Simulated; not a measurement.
Spin states of hexafluorodisilane, started from a rough parent molecule geometry. Each multiplicity (1, 3) was relaxed separately from this start (or a copy with other small noise):

```xyz
8

F      1.8990    -0.2939    -1.2417
Si     1.0872    -0.0582     0.1311
F      1.7951     1.2163     0.7511
F      1.6297    -1.2556     1.0204
Si    -1.1111     0.0481    -0.1318
F     -1.6493     1.2850    -1.0346
F     -1.7890    -1.2148    -0.7610
F     -1.8615     0.2731     1.2666
```

Charge 0. Energies are electronic, without zero-point terms. Runs at multiplicity 5 are not shown (unconverged, doubtful or too high), so this orders the listed states alone. The multiplicity alone is fixed; the spatial state is the one that the search reached.

Results with r2SCAN/def2-TZVP (unrestricted):

```csv
state,ΔE (kcal/mol),<S²>,point group,bonding,Hessian
singlet,0.0,0.00,D3d,same bonds,minimum
triplet,77.8,2.00,Ci,"complex of F3Si + F3Si (closest contact F···F 2.9 Å), F[Si](F)F.F[Si](F)F",very flat minimum (lowest mode 12 cm⁻¹; its symmetry is not resolved)
```

- singlet: Distances (Å): F1–Si2 1.577, Si2–F3 1.577, Si2–F4 1.577, Si2–Si5 2.329, Si5–F6 1.577, Si5–F7 1.577, Si5–F8 1.577; angles (°): F1–Si2–F3 108.2, F1–Si2–F4 108.2, F1–Si2–Si5 110.7, F3–Si2–F4 108.2, F3–Si2–Si5 110.7, F4–Si2–Si5 110.7, Si2–Si5–F6 110.7, Si2–Si5–F7 110.7 (the first ones only).
- triplet: Distances (Å): F1–Si2 1.593, Si2–F3 1.583, Si2–F4 1.584, Si5–F6 1.584, Si5–F7 1.583, Si5–F8 1.593; angles (°): F1–Si2–F3 107.2, F1–Si2–F4 106.9, F3–Si2–F4 107.7, F6–Si5–F7 107.7, F6–Si5–F8 106.9, F7–Si5–F8 107.2; closest contact between the pieces: F1···F8 2.87.

triplet: Which piece holds the spin is not read from the run.
triplet: Distances between the pieces and their soft modes are only loosely converged.
